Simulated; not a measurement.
Cartesian coordinates in Å:
```
C 1.4828 0.2787 2.9204
In 0.6562 1.3077 1.2460
C 0.2732 3.2325 0.4130
Br 1.7398 -0.0441 -0.8699
In -0.6547 -1.3112 -1.2431
C -0.2825 -3.2466 -0.4300
C -1.4754 -0.2604 -2.9068
Br -1.7320 0.0251 0.8857
H 2.5423 0.5150 3.0256
H 1.3682 -0.7922 2.7549
H 0.9594 0.5592 3.8352
H -0.3779 3.8086 1.0713
H -0.2185 3.0975 -0.5499
H 1.2075 3.7755 0.2664
H 0.2115 -3.1241 0.5334
H 0.3640 -3.8199 -1.0951
H -1.2198 -3.7854 -0.2874
H -0.9503 -0.5313 -3.8235
H -1.3588 0.8082 -2.7286
H -2.5351 -0.4928 -3.0176
```

Total charge 0; spin multiplicity 1. In takes the def2 core potential.

Problem. List the PBE/def2-TZVPP orbital energies in eV. (Best estimate.)

Solution. Computed: Occupied: -13088.48, -13088.48, -1681.60, -1681.60, -1515.94, -1515.94, -1515.94, -1515.94, -1515.90, -1515.90, -268.72, -268.72, -268.72, -268.72, -228.37, -228.37, -170.43, -170.43, -170.43, -170.43, -170.32, -170.32, -121.72, -121.72, -79.39, -79.39, -79.34, -79.34, -79.11, -79.11, -67.14, -67.14, -67.14, -67.14, -67.07, -67.06, -67.06, -67.06, -67.04, -67.04, -19.21, -19.10, -18.90, -18.65, -18.63, -18.60, -18.59, -18.55, -18.53, -18.44, -18.44, -17.87, -16.59, -16.57, -16.49, -16.41, -10.09, -10.05, -9.84, -9.77, -9.72, -9.70, -9.69, -9.63, -9.62, -9.60, -7.79, -7.41, -7.33, -7.14, -6.87, -6.73, -6.63, -6.23. Lowest empty: -1.14, -1.12, -0.81, -0.66, -0.36, 0.20, 0.21, 0.55.
